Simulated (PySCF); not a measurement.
Input of a run (PBE0-D3(BJ)/def2-SVP geometry optimisation, gas phase (PySCF 2.14.0)), started from a GFN2-xTB structure with every atom displaced at random (by about 0.01 Å):
```
{"job": {"xc": "PBE0", "basis": "def2-SVP", "d3": "d3bj", "grid": 1, "shake": 0.01, "kind": "geom"}, "charge": 0, "multiplicity": 1}
C     -1.750560     0.417510    -0.178790
Si    -0.514570    -0.940890    -0.497000
C      1.147100    -0.464230     0.318180
B      1.750160     0.842540    -0.304540
F      2.492060     0.853420    -1.383370
F      1.384920     2.056460     0.122130
H     -2.722960     0.208800    -0.630250
H     -1.918260     0.603910     0.875230
H     -1.432610     1.393120    -0.580040
H     -0.930290    -2.194940     0.153400
H     -0.315220    -1.156630    -1.923220
H      0.995560    -0.350130     1.400730
H      1.820510    -1.285810     0.172220
```

Output (energies in Eh, forces in Eh/bohr):
```
step   0  E = -593.84308076  max force = 0.023325
step   1  E = -593.84632973  max force = 0.008173
step   2  E = -593.84682770  max force = 0.001978
step   3  E = -593.84698421  max force = 0.001669
step   4  E = -593.84700873  max force = 0.001017
step   5  E = -593.84701753  max force = 0.001444
step   6  E = -593.84701445  max force = 0.001466
step   7  E = -593.84703193  max force = 0.001334
step   8  E = -593.84704004  max force = 0.000864
step   9  E = -593.84703524  max force = 0.000631
step  10  E = -593.84702919  max force = 0.000350
step  11  E = -593.84702692  max force = 0.000198
optimisation converged
```

Summarise the run.

The energy falls by 10.4 kJ/mol over 12 energy and gradient evaluations, the largest force component goes from 0.0233 to 2.0e-04 Eh/bohr, and the atoms move by 0.043 Å rms after alignment. The bond that changes most is Si2–H11 (SiH2 silicon to Si–H hydrogen), which lengthens by 0.040 Å. Bonds longer at the end by more than 0.005 Å: 7 of 12; shorter: 3. Among the angles that change most is H8–C1–H9, from 104.3° to 107.7°. The energy rose by more than 1e-6 Eh at steps 6, 9, 10 and 11. The first step brought 82 % of the lowering.

What are the final bond lengths?

C1–Si2 1.877 Å, Si2–C3 1.898 Å, C3–B4 1.545 Å, B4–F5 1.324 Å, B4–F6 1.326 Å, C1–H7 1.101 Å, C1–H8 1.101 Å, C1–H9 1.101 Å, Si2–H10 1.496 Å, Si2–H11 1.496 Å, C3–H12 1.102 Å, C3–H13 1.100 Å. Numbering counts from 1 in the input's order; the species is `C[SiH2]CB(F)F`.

The run used 123 basis functions and 69 SCF cycles in all.

No frequency check. The numbers are those of one conformer.

Conformer computed: `[CH3:1][SiH2:2][CH2:3][B:4]([F:5])[F:6]`: C1–Si2–C3–B4 -60°, Si2–C3–B4–F5 -93°.

Time and hardware: the PBE0-D3(BJ)/def2-SVP geometry optimisation behind this (13 atoms in its input) took 69 s of wall time on one thread of Arm Neoverse V1, with a peak memory of 0.52 GiB. The host was shared with other jobs, which can slow a run.
